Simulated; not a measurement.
Coulomb parameter of the 5f shell of the uranium ion U+ in the model configuration [Rn] 5f3.5 7s1.5, as a second difference U = [E(n + 0.5) + E(n - 0.5) - 2 E(n)] / (0.5)^2 with all orbitals relaxed. "Bare": the charge of the atom changes with n. "Screened": the 7s shell takes up the change at fixed total charge, which measures U(5f,5f) + U(7s,7s) - 2 U(5f,7s). Method: scalar-relativistic Kohn-Sham, r2SCAN, spin-unpolarised, spherical densities, finite nucleus; meta-GGA in the generalised Kohn-Sham scheme; Fermi nuclear charge, rms radius 5.8571 fm; computed with a radial shooting solver on a logarithmic mesh with Libxc functionals.

case              configuration  E - E(n) (eV)
start          [Rn] 5f3.5 7s1.5          0.000
bare +0.5        [Rn] 5f4 7s1.5         -2.866
bare -0.5        [Rn] 5f3 7s1.5          5.535
screened +0.5      [Rn] 5f4 7s1          0.784
screened -0.5      [Rn] 5f3 7s2         -0.112

U(bare) = 10.675 eV, U(screened by 7s) = 2.688 eV, against the Slater integral F0(5f,5f) = 16.589 eV with frozen orbitals.

Cost: 5 timed runs behind this took 0.12 to 0.13 s of wall time each (median 0.12 s), on one thread (processor not recorded).
